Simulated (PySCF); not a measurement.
## Shieldings and the share of exact exchange

Molecule: `FC(F)(F)[Se][SiH3]`, CH3F3SeSi.

Numbering as in the mapped SMILES `[F:1][C:2]([F:3])([F:4])[Se:5][SiH3:6]`. Each H is labelled by its parent atom.

GIAO shieldings (ppm, equivalent atoms averaged) in PySCF 2.14.0 with density-fitted response routines on the PBE0-D3(BJ)/def2-SVP geometry, basis pcSseg-2, gas phase, non-relativistic:

```csv
functional,exact exchange (%),σ(F1/F3/F4),σ(C2),σ(Si6)
BLYP,0,189.0,20.0,368.3
BP86,0,189.2,26.1,379.8
PBE,0,188.2,26.2,382.7
B3LYP,20,205.9,29.0,381.5
mPW1PW91,25,210.4,36.0,396.1
BHandHLYP,50,227.7,42.3,401.2
HF,100,259.7,64.8,437.1
```

Q: Fit each shielding as a line in the percentage of exact exchange.

A: σ(F1/F3/F4) = 190.1 + 0.71 x (rms 1.7 ppm); σ(C2) = 23.7 + 0.40 x (rms 2.4 ppm); σ(Si6) = 375.9 + 0.59 x (rms 5.5 ppm). The functionals also differ in their semilocal parts, which the line can't hold; Hartree–Fock has no correlation at all.

Q: What does the line predict for PBE0 (25 %), and what does the run give?

A: σ(F1/F3/F4): 207.8 predicted, 209.4 computed; σ(C2): 33.7 predicted, 36.9 computed; σ(Si6): 390.6 predicted, 398.3 computed ppm.

Time and hardware: 8 timed runs behind this (inputs of 9 atoms) needed 31 to 65 s of wall time each (median 52 s), on one thread of Intel Xeon Platinum 8488C. Of these: HF/pcSseg-2 NMR shielding, 31 s; PBE/pcSseg-2 NMR shielding, 65 s. The times give a sense of scale, and aren't a controlled comparison. The hosts were shared with other jobs.
